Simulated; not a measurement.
Gas-phase electronic energies from the program, PBE0-D4/def2-TZVP geometries. CCSD(T)/CBS adds triple-zeta CCSD(T) − MP2 to the extrapolated MP2 energy (def2 sets, frozen cores). DFT in def2-TZVPP. B3LYP here is the variant with VWN-RPA as its local correlation; programs differ in this. def2 core potentials past Kr. For Sn outer-core shells are correlated without core-valence functions, which leaves a few kJ/mol of doubt a bond. Each species was taken in one conformer, which may not be the lowest.

`CO[SiH2][SiH2]O` + `O=C=[N][SnH3]` → `O=C=N[SiH2]O` + `CO[SiH2][SnH3]`  (redistribution)

```csv
level,ΔE (kJ/mol),difference from CCSD(T)/CBS
r2SCAN-D4,-96.5,-2.8
PBE0-D4,-94.0,-0.3
B3LYP-D4,-95.8,-2.1
ωB97X-V,-88.4,5.3
ωB97M-V,-97.6,-3.9
B2PLYP,-94.1,-0.4
PBE,-90.2,3.5
PBE0,-93.1,0.6
MP2/def2-TZVPP,-97.2,-3.5
SCS-MP2/def2-TZVPP,-91.7,2.0
CCSD/def2-TZVPP,-91.5,2.2
CCSD(T)/def2-TZVPP,-90.6,3.1
HF/def2-QZVPP,-89.9,3.8
MP2/def2-QZVPP,-98.9,-5.2
SCS-MP2/def2-QZVPP,-93.3,0.4
HF/CBS(def2),-89.9,3.8
CCSD(T)/CBS,-93.7,0
```

Largest T1 diagnostic among the species: 0.016.

CCSD(T)/CBS has its own doubt, a few kJ/mol and more with outer-core shells, so smaller differences from it don't rank the levels.

Wall-clock times of runs on species here: PBE0-D4/def2-TZVP vibrational analysis (2 runs), 49 s to 2.4 min each. They ran on 2 to 4 threads of Arm Neoverse V2 or Intel Xeon Platinum 8259CL. Shared hosts; development build.
